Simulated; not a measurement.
Mo III, configuration [Kr] 4d4.

Calculated with a radial shooting solver on a logarithmic mesh with Libxc functionals: Dirac Kohn-Sham, exchange-only PBE, spin-unpolarised, spherical densities, finite nucleus; open shells are shared between the two j in proportion to 2j + 1; Fermi nuclear charge, rms radius 4.4091 fm.

Energy parts (eV):
part                   energy
total             -110104.683
kinetic            114220.641
electron-nucleus  -265392.995
Hartree             44363.032
exchange            -3295.362

Orbitals (lengths in bohr, moments of r in powers of bohr; r(max) is where P^2 peaks):
| orbital | occ. | eigenvalue (eV) | <r> | r(max) | small-component weight |
|---|---|---|---|---|---|
| 1s1/2 | 2 | -19831.29 | 0.03517 | 0.02287 | 2.35e-02 |
| 2s1/2 | 2 | -2815.342 | 0.1534 | 0.1297 | 4.81e-03 |
| 2p1/2 | 2 | -2591.507 | 0.1307 | 0.1009 | 4.82e-03 |
| 2p3/2 | 4 | -2484.924 | 0.1353 | 0.1047 | 4.66e-03 |
| 3s1/2 | 2 | -493.4998 | 0.4288 | 0.3838 | 1.28e-03 |
| 3p1/2 | 2 | -408.3424 | 0.4234 | 0.3710 | 1.23e-03 |
| 3p3/2 | 4 | -390.7958 | 0.4340 | 0.3803 | 1.19e-03 |
| 3d3/2 | 4 | -240.2359 | 0.4133 | 0.3209 | 1.07e-03 |
| 3d5/2 | 6 | -236.9133 | 0.4168 | 0.3236 | 1.06e-03 |
| 4s1/2 | 2 | -81.6061 | 1.104 | 0.9883 | 2.91e-04 |
| 4p1/2 | 2 | -57.3383 | 1.208 | 1.053 | 2.45e-04 |
| 4p3/2 | 4 | -54.8118 | 1.238 | 1.077 | 2.35e-04 |
| 4d3/2 | 1.6 | -19.9886 | 1.742 | 1.343 | 1.25e-04 |
| 4d5/2 | 2.4 | -19.7428 | 1.759 | 1.354 | 1.23e-04 |

The highest occupied level is 4d5/2 at -19.743 eV. Summed over all electrons, <r^2> = 31.84 bohr^2, which gives a Langevin (diamagnetic) susceptibility term of -25.2 x 10^-6 cm^3/mol. The density falls to 0.001 e/bohr^3 at r = 3.66 bohr. The electron density at the nucleus is 9.086e+04 e/bohr^3. For comparison, the ionisation energy in NIST's Atomic Spectra Database is 27.1 eV (semi-empirical). In exact Kohn-Sham theory the highest level is minus the ionisation energy, but local and semilocal functionals leave it too shallow, through self-interaction and a potential that decays too fast; potentials with the right tail come closer.

Beside tabulated values, note that spin-unpolarised runs miss the spin-polarisation part of the exchange energy of open shells.

Cost: the run behind this needed 0.14 s (wall time) on one thread (processor not recorded).
